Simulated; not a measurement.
Abstraction of Cl: C2H9ClSi2 + C2H3Sn → C2H9Si2 + C2H3ClSn

Species: C2H9ClSi2 `C[SiH2][SiH](C)Cl`, singlet; C2H3Sn `C#[C][SnH2]`, doublet; C2H9Si2 `C[SiH][SiH2]C`, doublet; C2H3ClSn `C#[C][SnH2][Cl]`, singlet. A radical takes Cl: the energy is the difference in strength between the Si–Cl bond broken and the Sn–Cl bond made.

Shapes, held fixed at every level: PBE0-D4/def2-TZVP. Flexible molecules stand in one conformer, not always the lowest. Programs: an electronic-structure code. Electronic energies: no zero-point or thermal term.

| level | kind | ΔE (kJ/mol) | less CCSD(T)/def2-TZVPP |
| --- | --- | --- | --- |
| MP2/def2-TZVPP | perturbation theory | +66.2 | -2.5 |
| HF/def2-TZVPP | Hartree–Fock | +62.8 | -5.9 |
| r2SCAN-D4/def2-TZVPP | meta-GGA | +69.7 | +1.0 |
| B3LYP-D4/def2-TZVPP | global hybrid | +73.0 | +4.3 |
| B2PLYP/def2-TZVPP | double hybrid | +70.6 | +1.9 |
| CCSD/def2-TZVPP | coupled cluster or CI | +68.7 | 0.0 |
| CCSD(T)/def2-TZVPP | coupled cluster or CI | +68.7 | 0.0 |

The highest level, CCSD(T)/def2-TZVPP, gives ΔE = +68.7 kJ/mol; the levels span +62.8 to +73.0. The column of differences is taken from that level and isn't an error. No measured value is set beside it here. Open shells run unrestricted. For atoms past krypton def2 sets carry core potentials with scalar relativity. Outer-core shells of Sn are correlated in most correlated rows, in sets that cover them unevenly.

Cost: 18 timed runs behind this (inputs of 6 to 14 atoms) took 2.1 s to 2.8 min of wall time each (median 8.3 s), on 2 threads of AMD EPYC 7R13 (where recorded), plus one NVIDIA H100 GPU for 10 of the runs. Some hosts and some GPUs were shared, so the times are rough. The program was a development build.
